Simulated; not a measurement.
Ag+, configuration [Kr] 4d9 5d1 (not the ground configuration).

Calculated with a radial shooting solver on a logarithmic mesh with Libxc functionals: Dirac Kohn-Sham, exchange-only B88, spin-unpolarised, spherical densities, finite nucleus; open shells fill j = l - 1/2 first; Fermi nuclear charge, rms radius 4.5454 fm.

Energy parts (eV):
part                   energy
total             -144615.320
kinetic            151402.715
electron-nucleus  -350047.045
Hartree             58031.809
exchange            -4002.799

Orbitals (lengths in bohr, moments of r in powers of bohr; <r^-3> diverges for s and p1/2):
orbital	occ.	eigenvalue (eV)	<r^4>	<r^2>	<r^-3>	small-component weight
1s1/2	2	-25334.98	4.450e-06	0.001308	-	2.96e-02
2s1/2	2	-3743.231	0.0007900	0.02140	-	6.20e-03
2p1/2	2	-3480.149	0.0005144	0.01599	-	6.22e-03
2p3/2	4	-3304.728	0.0005931	0.01732	3496	5.97e-03
3s1/2	2	-699.3146	0.03705	0.1554	-	1.75e-03
3p1/2	2	-594.6411	0.03670	0.1508	-	1.69e-03
3p3/2	4	-563.6881	0.04111	0.1599	627.4	1.62e-03
3d3/2	4	-378.2420	0.03728	0.1409	96.39	1.51e-03
3d5/2	6	-372.0075	0.03865	0.1437	90.73	1.49e-03
4s1/2	2	-111.0710	1.323	0.9376	-	4.44e-04
4p1/2	2	-78.0344	1.865	1.088	-	3.87e-04
4p3/2	4	-72.8786	2.118	1.158	104.4	3.67e-04
4d3/2	4	-22.9003	8.322	2.066	9.760	2.26e-04
4d5/2	5	-22.2875	8.813	2.123	9.066	2.21e-04
5s1/2	0	-15.2237	93.84	7.754	-	5.92e-05
5p1/2	0	-9.5258	239.8	12.16	-	3.76e-05
5p3/2	0	-9.1527	271.2	12.96	7.555	3.54e-05
5d3/2	1	-3.6811	2529	40.09	0.3404	1.19e-05
5d5/2	0	-3.6597	2584	40.56	0.3252	1.19e-05

The highest occupied level is 5d3/2 at -3.681 eV. The configuration is held as typed, so some empty levels lie below it. The electron density at the nucleus is 1.458e+05 e/bohr^3. Summed over all electrons, <r^2> = 70.48 bohr^2, which gives a Langevin (diamagnetic) susceptibility term of -55.8 x 10^-6 cm^3/mol. The density falls to 0.001 e/bohr^3 at r = 3.95 bohr.

The calculation behind this took 0.2 s (wall time) on one thread (processor not recorded).
